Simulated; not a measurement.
The numbers below are computed, except where a source is named.
The meitnerium ion Mt35+, 74 electrons, occupied as [Xe] 4f14 5d(3/2: 4, 5/2: 2). Level of theory: Dirac Kohn-Sham, PBE, spin-unpolarised, spherical densities, finite nucleus; Fermi nuclear charge, rms radius 6.02 fm (estimated from 0.836 A^(1/3) + 0.57 fm) (a radial shooting solver on a logarithmic mesh with Libxc functionals).

Normalised radial functions P(r) = r R(r) (large component), r in bohr:

```
   r/bohr * 5p3/2 (the largest magnitude, 1.62, reaches the edge; | marks zero)
 0.001952                             *
 0.002541                             |*
 0.003283                             |*
 0.004274                             |*
 0.005566                             | *
  0.00719                             |  *
 0.009362                             |   *
  0.01219                             |     *
  0.01575                             |       *
   0.0205                             |        *
   0.0267                             |        *
  0.03477                             |      *
  0.04491                             |  *
  0.05848                         *   |
  0.07614                  *          |
  0.09836                 *           |
   0.1281                        *    |
   0.1668                             |        *
   0.2154                             |                *
   0.2805                             |         *
   0.3653                  *          |
   0.4756  *                          |
   0.6144    *                        |
      0.8                *            |
    1.042                          *  |
    1.346                             *
    1.752                             *
```

5p3/2: eigenvalue -1364.0 eV, 3 radial nodes at r = 0.0504, 0.141, 0.321 bohr, <r> = 0.530 bohr, 90 % of the charge inside 0.742 bohr.

The calculation behind this took 0.17 s on one thread (processor not recorded).
